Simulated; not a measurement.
The numbers below are computed, except where a source is named.
All-electron atom: Ge XV in [Ne] 3s2 3p5 3d1 (not the ground configuration). Level of theory: scalar-relativistic Kohn-Sham, BLYP, spin-polarised, spherical densities, finite nucleus; open shells are filled with parallel spins first; Fermi nuclear charge, rms radius 4.0742 fm (a radial shooting solver on a logarithmic mesh with Libxc functionals).

Unscreened Slater integrals over Kohn-Sham orbitals (cm^-1). They are taken over the spin-up orbitals.

\begin{tabular}{lr}
integral & value \\ \hline
F0(3d,3d) & 388080 \\
F2(3d,3d) & 197060 \\
F4(3d,3d) & 126620 \\
F0(3d,3p) & 369660 \\
F2(3d,3p) & 180740 \\
G1(3d,3p) & 204970 \\
G3(3d,3p) & 133380 \\
F0(3d,3s) & 367690 \\
G2(3d,3s) & 156640 \\
F0(3d,2p) & 501350 \\
F2(3d,2p) & 133120 \\
G1(3d,2p) & 115200 \\
G3(3d,2p) & 66014 \\
F0(3p,3p) & 358880 \\
F2(3p,3p) & 181810 \\
F0(3p,3s) & 356820 \\
G1(3p,3s) & 235170 \\
F0(3p,2p) & 478870 \\
F2(3p,2p) & 111390 \\
G0(3p,2p) & 44447 \\
G2(3p,2p) & 47779 \\
F0(3s,3s) & 355420 \\
F0(3s,2p) & 467940 \\
G1(3s,2p) & 44525 \\
F0(2p,2p) & 1095500 \\
F2(2p,2p) & 518220 \\
\end{tabular}

Derived for the open shells (J is the average intra-shell exchange parameter used in DFT+U). 3p: J = F2/5 = 36360 cm^-1. 3d: Racah B = F2/49 - 5 F4/441 = 2586 cm^-1, C = 35 F4/441 = 10050 cm^-1, C/B = 3.89, F4/F2 = 0.643, J = (F2 + F4)/14 = 23120 cm^-1.

Cost: the calculation behind this took 0.14 s (wall time) on one thread (processor not recorded).
